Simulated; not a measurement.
PBE exchange is replaced step by step with exact exchange (0 % is PBE, 25 % PBE0; no dispersion term), basis def2-SVP. System: fac-Cr(maa)3 (C15H21CrO9). Total charge 0; quartet. Geometry: PBE-D4/def2-SVP.

Geometry of the quartet:

Cartesian coordinates in Å:
```
Cr 0.194 0.153 0.234
O 1.363 1.664 -0.089
C 2.238 1.795 -1.027
C 3.030 3.080 -0.969
C 2.488 0.864 -2.043
C 1.779 -0.362 -2.150
O 2.142 -1.142 -3.192
C 1.453 -2.387 -3.322
O 0.861 -0.785 -1.386
H 2.332 3.943 -0.994
H 3.566 3.134 0.000
H 3.757 3.171 -1.797
H 3.258 1.066 -2.798
H 1.894 -2.886 -4.204
H 0.365 -2.229 -3.476
H 1.585 -3.016 -2.418
O -0.494 1.004 1.833
C -1.465 1.848 1.918
C -1.721 2.368 3.313
C -2.255 2.293 0.850
C -2.061 1.845 -0.484
O -2.911 2.370 -1.391
C -2.737 1.945 -2.745
O -1.192 1.020 -0.896
H -1.908 1.514 3.996
H -0.808 2.877 3.686
H -2.575 3.069 3.358
H -3.059 3.017 1.024
H -3.508 2.478 -3.331
H -2.871 0.848 -2.841
H -1.725 2.202 -3.119
O 1.578 -0.719 1.273
C 1.493 -1.833 1.918
C 2.741 -2.210 2.682
C 0.370 -2.670 1.953
C -0.830 -2.371 1.255
O -1.812 -3.288 1.391
C -3.036 -3.012 0.707
O -1.064 -1.356 0.534
H 3.599 -2.263 1.981
H 2.977 -1.410 3.412
H 2.640 -3.174 3.213
H 0.395 -3.599 2.535
H -3.712 -3.853 0.947
H -2.878 -2.948 -0.389
H -3.479 -2.054 1.048
```

Single mean-field runs in def2-SVP are fitted with def2-universal-jkfit.

HOMO and LUMO are taken over both spins.

| exact exchange (%) | HOMO (eV) | LUMO (eV) | gap (eV) | ⟨S²⟩ |
| --- | --- | --- | --- | --- |
| 0 | -4.47 | -2.40 | 2.07 | 3.771 |
| 5 | -4.90 | -2.16 | 2.73 | 3.772 |
| 10 | -5.27 | -1.94 | 3.33 | 3.772 |
| 15 | -5.60 | -1.72 | 3.88 | 3.772 |
| 25 | -6.18 | -1.31 | 4.87 | 3.771 |
| 35 | -6.70 | -0.90 | 5.80 | 3.770 |
| 50 | -7.47 | -0.30 | 7.17 | 3.767 |

Run times: 7 timed runs behind this (inputs of 46 atoms) needed 15 to 27 s of wall time each (median 16 s), on one NVIDIA H100 GPU, with 2 threads of AMD EPYC 7R13. Among them: PBE-D4/def2-SVP single point, 22 s. Launch command: `dft run in.yaml --threads 2 --pin off --events-out ev --progress --plain --max-ram 32768MiB --backend cuda --devices 0, --max-vram 18GiB`. The hosts and some GPUs were shared, and the program was a development build.
